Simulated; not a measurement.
Lu3+, configuration [Xe] 4f14.

Calculated with a radial shooting solver on a logarithmic mesh with Libxc functionals: scalar-relativistic Kohn-Sham, RPBE, spin-unpolarised, spherical densities, point nucleus.

Energy parts (eV):
total: -396261.14
kinetic: 433062.20
electron-nucleus: -974748.48
Hartree: 153587.87
exchange-correlation: -8162.73

Orbitals (lengths in bohr, moments of r in powers of bohr; <r^-3> diverges for s and p1/2; r(max) is where P^2 peaks; r(90%) holds 90 % of the orbital's charge):
orbital  occ.  eigenvalue (eV)   r(max)       <r^4>  r(90%)  <r^-3>
1s          2        -63275.57  0.01213   7.065e-07  0.0351       -
2s          2        -10793.10  0.06929   0.0001080   0.127       -
2p          6        -9496.625  0.05660  0.00008346   0.119   16860
3s          2        -2466.464   0.1957    0.004020   0.312       -
3p          6        -2077.501   0.1931    0.004284   0.317    3699
3d         10        -1611.183   0.1574    0.003332   0.299   483.5
4s          2        -512.3114   0.4461     0.09678   0.687       -
4p          6        -384.7460   0.4672      0.1291   0.739   842.5
4d         10        -218.4774   0.4809      0.1981   0.823   92.99
5s          2         -87.6499    1.043       3.456    1.68       -
5p          6         -57.8998    1.192       6.966    2.00   109.2
4f         14         -36.1321   0.4690       1.269    1.23   13.94

The highest occupied level is 4f at -36.132 eV. Summed over all electrons, <r^2> = 31.90 bohr^2, which gives a Langevin (diamagnetic) susceptibility term of -25.3 x 10^-6 cm^3/mol. The density falls to 0.001 e/bohr^3 at r = 3.06 bohr. For comparison, the ionisation energy in NIST's Atomic Spectra Database is 45.25 eV (semi-empirical). In exact Kohn-Sham theory the highest level is minus the ionisation energy, but local and semilocal functionals leave it too shallow, through self-interaction and a potential that decays too fast; potentials with the right tail come closer.

Run time: the calculation behind this took 0.16 s of wall time on one thread (processor not recorded).
